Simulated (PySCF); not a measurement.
This PySCF input asks for the NMR shieldings of `[SiH3]n1ccc(Br)c1`, C4H6BrNSi; the geometry comes from GFN2-xTB.

```python
import basis_set_exchange as bse
import numpy as np
from pyscf import gto, dft
from pyscf.prop import nmr

atoms = """
Si   -2.125888    0.212843    0.110326
N    -0.386148    0.006970   -0.008923
C     0.297805   -1.177841    0.038760
C     1.637840   -0.947864   -0.028328
C     1.781953    0.456638   -0.117140
Br    3.409036    1.398347   -0.248232
C     0.536526    1.011137   -0.101619
H    -2.433475    1.398568   -0.683098
H    -2.689021   -1.015203   -0.441673
H    -2.475904    0.393242    1.519820
H    -0.230702   -2.106785    0.115248
H     2.429465   -1.669703   -0.020600
H     0.244123    2.040137   -0.152269
"""
names = dict.fromkeys(["Si", "N", "C", "Br", "H"], "pcSseg-1")
basis = {el: gto.basis.parse(bse.get_basis(n, elements=[el], fmt="nwchem")) for el, n in names.items()}
mol = gto.M(atom=atoms, basis=basis, charge=0, verbose=0)
mf = dft.RKS(mol, xc="PBE0")
mf.grids.level = 2
mf.grids.alignment = dft.numint.BLKSIZE   # the property module wants whole blocks of grid points
mf.conv_tol = 1e-9
mf.kernel()

calc = nmr.RKS(mf)   # GIAO
C = mf.mo_coeff
Co = C[:, mf.mo_occ > 0]
resp = mf.gen_response(singlet=True, hermi=2)
def vind(x):   # induced exchange potential for any number of trial vectors
    d = np.einsum("pi,xij,qj->xpq", C, 2 * x.reshape(-1, C.shape[1], Co.shape[1]), Co, optimize=True)
    return np.einsum("xpq,pi,qj->xij", resp(d - d.transpose(0, 2, 1)), C, Co, optimize=True).ravel()
mo1, _ = nmr.rhf.solve_mo1(calc, with_cphf=vind)
sigma = calc.kernel(mo1)
for i, s in enumerate(sigma):   # ppm
    w = np.linalg.eigvalsh((s + s.T) / 2)
    print("%2d %-2s iso %8.1f  s11 %8.1f  s22 %8.1f  s33 %8.1f" % (i, mol.atom_pure_symbol(i), w.mean(), *w))
```

Q: Give the expected output.

A: 
```
 0 Si iso    397.0  s11    357.7  s22    382.2  s33    451.1
 1 N  iso    102.8  s11     12.3  s22     85.6  s33    210.5
 2 C  iso     58.5  s11    -19.6  s22     61.8  s33    133.3
 3 C  iso     65.1  s11    -13.6  s22     63.0  s33    145.9
 4 C  iso     64.3  s11     -9.3  s22     83.4  s33    118.8
 5 Br iso   2247.0  s11   1732.3  s22   2043.0  s33   2965.7
 6 C  iso     58.2  s11    -20.3  s22     69.4  s33    125.6
 7 H  iso     26.6  s11     22.6  s22     26.0  s33     31.4
 8 H  iso     26.7  s11     22.7  s22     25.8  s33     31.6
 9 H  iso     26.6  s11     23.3  s22     24.3  s33     32.2
10 H  iso     25.1  s11     21.3  s22     26.7  s33     27.2
11 H  iso     25.1  s11     21.8  s22     25.4  s33     28.2
12 H  iso     25.1  s11     20.4  s22     25.4  s33     29.3
```

These numbers come from an equivalent density-fitted implementation of the same equations, which agrees with the script to about 0.01 ppm for H and up to a few tenths of a ppm for heavy atoms, so last digits may differ.

Relativistic effects, spin–orbit coupling among them, are left out; they matter for Br and for the light atoms bonded to it.

Size and cost of the density-fitted run: 180 basis functions, 26 s wall time on 1 thread of an Arm Neoverse V2, shared host; peak memory 0.77 GiB.
